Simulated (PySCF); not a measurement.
**NMR parameters of Ru(C5H4Me)(CO)2H**

Ru(C5H4Me)(CO)2H, C8H8O2Ru, point group C1.

Bonds: Ru1-C2, Ru1-C4, Ru1-C5, Ru1-C6, Ru1-C7, Ru1-C15, Ru1-C17, C2-C3, C2-C4, C2-C7, C4-C5, C5-C6, C6-C7, C15-O16, C17-O18. Ru1 carries H19; C3 carries H8, H9, H10; C4 carries H11; C5 carries H12; C6 carries H13; C7 carries H14.

GIAO calculations in PySCF on the PBE0-D3(BJ)/def2-SVP structure: isolated species, scalar relativity only through the core potential, equivalent atoms averaged; basis pcSseg-1 (def2-TZVP on Ru).

Q: Give the isotropic shieldings (ppm) with KT2, PBE0.

A: 
| atoms | environment | KT2 | PBE0 |
| --- | --- | --- | --- |
| O16/O18 | oxygen bonded to C | -53.2 | -70.8 |
| C15/C17 | carbon bonded to O, Ru | -16.3 | -40.1 |
| C2 | carbon bonded to 3 C, Ru | 86.2 | 82.6 |
| C4/C7 | carbon bonded to 2 C, Ru, H | 96.1 | 90.1 |
| C5/C6 | carbon bonded to 2 C, Ru, H | 103.9 | 99.1 |
| C3 | carbon bonded to C, 3 H | 167.1 | 168.9 |
| H11/H14 | hydrogen on a carbon bonded to 2 C, Ru | 25.86 | 25.87 |
| H12/H13 | hydrogen on a carbon bonded to 2 C, Ru | 26.41 | 26.44 |
| H8/H9/H10 | hydrogen on a carbon bonded to C | 29.19 | 29.31 |
| H19 | hydrogen on a Ru bonded to 7 C | 37.30 | 38.18 |
| HOMO–LUMO gap (eV) | – | 3.98 | 6.01 |

Q: And the chemical shifts, against references computed in the same way?

A: 
```
    atoms  nucleus, reference    KT2   PBE0
  O16/O18       $^{17}$O, H2O  383.9  405.3
  C15/C17       $^{13}$C, TMS  199.5  224.5
       C2       $^{13}$C, TMS   97.0  101.8
    C4/C7       $^{13}$C, TMS   87.1   94.3
    C5/C6       $^{13}$C, TMS   79.4   85.4
       C3       $^{13}$C, TMS   16.1   15.6
  H11/H14        $^{1}$H, TMS   5.32   5.39
  H12/H13        $^{1}$H, TMS   4.77   4.82
H8/H9/H10        $^{1}$H, TMS   1.99   1.95
      H19        $^{1}$H, TMS  -6.12  -6.92
```

Q: Which part of the shielding of O16/O18 depends on the functional?

A: Diamagnetic: KT2 403, PBE0 402 ppm; paramagnetic: KT2 -457, PBE0 -472 ppm. The diamagnetic part, set mainly by inner electrons, hardly moves; the paramagnetic part goes with low-lying magnetically allowed excitations and carries the spread.

Ru is described by an effective core potential, so it has no shielding of its own here; spin–orbit effects on the atoms bonded to it, which can be large, are absent, and the values of these neighbours are rough. Unscaled 17O shifts of doubly bonded oxygen tend to come out too high, by tens of ppm or more. Experimental scales use liquid or dissolved standards, which lie at an offset from isolated H2O (liquid H2O: subtract about 36 ppm).

Wall-clock times with 19 atoms in the input: PBE0/pcSseg-1 Ru:def2-TZVP NMR shielding, 4.2 min; KT2/pcSseg-1 Ru:def2-TZVP NMR shielding, 4.6 min. They ran on one thread of Intel Xeon at 2.5 GHz. The times give a sense of scale, and aren't a controlled comparison. The hosts were shared with other jobs, which can slow a run.
